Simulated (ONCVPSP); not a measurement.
**Potentials for francium (Fr) compared**

Generated with ld1.x 7.5 (TM, RRKJ, ultrasoft, PAW), atompaw 4.2 or ONCVPSP 4.0.1. The cutoff is in Ry: for ld1.x and atompaw files where the sum of valence levels is converged to 10 mRy in a Bessel basis, for ONCV files where the hardest occupied wave has 1 mHa per electron of residual kinetic energy. The error is the largest all-electron minus pseudo excitation energy over each file’s own four to seven test configurations (ionisations up to +4, promotions, holes and added fractions of an electron), all of which were solved. The labels leave out finer settings (local radius, basis sizes, second energies), which also bear on the numbers. Spin-polarised tests are not counted. The rows are a selection from randomly drawn settings: files with unsolved tests, undetermined cutoffs or missed reference levels are left out.

```csv
potential,cutoff (Ry),largest error (meV),bound ghosts
"ONCV, LDA (Perdew-Wang 92), scalar-relativistic, rc 3.25/2.30/3.00 (spd), local smoothed, core correction yes, reference 6s2 6p6 7s1, qcut 4.2/4/2.8, projectors 2/1/2",13,+6.8,none
"ONCV, LDA (Perdew-Zunger), scalar-relativistic, rc 3.30/3.45/3.35 (spd), local smoothed, core correction yes, reference 6s2 6p6 7s0.75 7p0.25, qcut 4.2/3.7/2.9, projectors 2/2/2",11,-33,none
"ONCV, PBE, fully relativistic, rc 3.05/2.55/2.80 (spd), local smoothed, core correction yes, reference 6s2 6p6 7s1, qcut 5/3.1/3.8, projectors 2/2/2",14,-14,none
"ONCV, PBEsol, scalar-relativistic, rc 2.80/4.00/3.10 (spd), local smoothed, core correction yes, reference 6s2 6p6 7p1, qcut 4.5/3.1/3.7, projectors 3/2/1",13,-4.9,none
"ONCV, PBE, scalar-relativistic, rc 2.70/3.40/2.90 (spd), local smoothed, core correction yes, reference 6s2 6p6 7s0.5, qcut 4.7/4.2/3.7, projectors 3/2/2",14,+7.2,none
```

Fill in the row for Fr: ONCV, LDA (Perdew-Zunger), scalar-relativistic, rc 3.05/2.85/3.25 (spd), local smoothed, core correction no, reference 6s2 6p6, qcut 4.2/4.9/3.4, projectors 3/2/2.

cutoff 14 Ry, largest error +1.5 meV, bound ghosts: none.

Timing: 6 timed runs behind this took 7.7 to 22 s of wall time each (median 13 s), on one thread (processor not recorded).
